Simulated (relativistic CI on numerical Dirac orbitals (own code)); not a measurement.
Input to a radial Dirac CI calculation:

```
atom U  Z=92  charge=61  electrons=31
nucleus A=238  rms_radius_fm=5.8571
hamiltonian dirac-coulomb  breit=on  qed=on  c_scale=1
orbitals kli  potential=per-configuration
slater_scale 1
correlation none
mixing on
grid step=0.0125 r_max=2.4
scf mixing=0.4 start=green max_iterations=4 tolerance=2e-08 node_fill=0.05
configurations
  [Ar] 3d10 4s2 4p
end
```

(1) How did the run end?

## Answers

(1) The self-consistent field of one configuration failed: SCF of 1s2 2s2 2p6 3s2 3p6 3d10 4s2 4p did not converge.
